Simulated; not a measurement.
All-electron atom: neutral roentgenium in [Rn] 5f14 6d10 7s1 (a chosen configuration; the ground configuration is not known).

Calculated with a radial shooting solver on a logarithmic mesh with Libxc functionals: Dirac Kohn-Sham, BLYP, spin-unpolarised, spherical densities, finite nucleus; Fermi nuclear charge, rms radius 6.05 fm (estimated from 0.836 A^(1/3) + 0.57 fm).

Energy parts (hartree):
total: -46199.1500
kinetic: 65262.5904
electron-nucleus: -127317.4363
Hartree: 16547.8183
exchange-correlation: -692.1223

Orbitals (lengths in bohr, moments of r in powers of bohr; <r^-3> diverges for s and p1/2; r(90%) holds 90 % of the orbital's charge):
| orbital | occ. | eigenvalue (hartree) | <r^-3> | r(90%) | <r^4> | small-component weight |
|---|---|---|---|---|---|---|
| 1s1/2 | 2 | -6862.016 | - | 0.0190 | 6.626e-08 | 2.01e-01 |
| 2s1/2 | 2 | -1387.580 | - | 0.0662 | 7.992e-06 | 4.95e-02 |
| 2p1/2 | 2 | -1352.335 | - | 0.0559 | 4.172e-06 | 5.02e-02 |
| 2p3/2 | 4 | -973.7789 | 71570 | 0.0735 | 0.00001222 | 3.81e-02 |
| 3s1/2 | 2 | -370.4369 | - | 0.162 | 0.0002878 | 1.74e-02 |
| 3p1/2 | 2 | -352.9742 | - | 0.154 | 0.0002319 | 1.75e-02 |
| 3p3/2 | 4 | -261.6832 | 19370 | 0.186 | 0.0005027 | 1.39e-02 |
| 3d3/2 | 4 | -234.0169 | 3507 | 0.165 | 0.0003029 | 1.38e-02 |
| 3d5/2 | 6 | -218.2308 | 2352 | 0.173 | 0.0003688 | 1.30e-02 |
| 4s1/2 | 2 | -104.9287 | - | 0.334 | 0.005421 | 6.76e-03 |
| 4p1/2 | 2 | -96.36278 | - | 0.332 | 0.005220 | 6.69e-03 |
| 4p3/2 | 4 | -70.46794 | 5651 | 0.391 | 0.01016 | 5.30e-03 |
| 4d3/2 | 4 | -57.06034 | 999.5 | 0.388 | 0.009655 | 5.07e-03 |
| 4d5/2 | 6 | -52.83579 | 646.1 | 0.404 | 0.01134 | 4.78e-03 |
| 4f5/2 | 6 | -35.22690 | 175.2 | 0.387 | 0.009367 | 4.43e-03 |
| 4f7/2 | 8 | -33.98936 | 158.9 | 0.394 | 0.01009 | 4.31e-03 |
| 5s1/2 | 2 | -26.71360 | - | 0.651 | 0.07941 | 2.54e-03 |
| 5p1/2 | 2 | -22.89959 | - | 0.666 | 0.08688 | 2.44e-03 |
| 5p3/2 | 4 | -15.54858 | 1596 | 0.786 | 0.1687 | 1.87e-03 |
| 5d3/2 | 4 | -9.97466 | 253.8 | 0.849 | 0.2265 | 1.63e-03 |
| 5d5/2 | 6 | -8.92836 | 160.4 | 0.886 | 0.2691 | 1.52e-03 |
| 6s1/2 | 2 | -4.58187 | - | 1.34 | 1.451 | 7.35e-04 |
| 6p1/2 | 2 | -3.23487 | - | 1.45 | 1.980 | 6.40e-04 |
| 5f5/2 | 6 | -2.40045 | 31.44 | 1.09 | 0.6326 | 1.08e-03 |
| 5f7/2 | 8 | -2.18637 | 27.94 | 1.12 | 0.7029 | 1.04e-03 |
| 6p3/2 | 4 | -1.76559 | 294.2 | 1.82 | 4.797 | 4.22e-04 |
| 7s1/2 | 1 | -0.30582 | - | 3.84 | 95.12 | 9.39e-05 |
| 6d3/2 | 4 | -0.29584 | 25.99 | 2.71 | 25.36 | 2.18e-04 |
| 6d5/2 | 6 | -0.19585 | 14.44 | 3.06 | 42.06 | 1.80e-04 |

The highest occupied level is 6d5/2 at -5.329 eV. The electron density at the nucleus is 3.199e+07 e/bohr^3. Summed over all electrons, <r^2> = 79.34 bohr^2, which gives a Langevin (diamagnetic) susceptibility term of -62.8 x 10^-6 cm^3/mol. The density falls to 0.001 e/bohr^3 at r = 4.40 bohr.

The run behind this needed 0.25 s on one thread (processor not recorded).
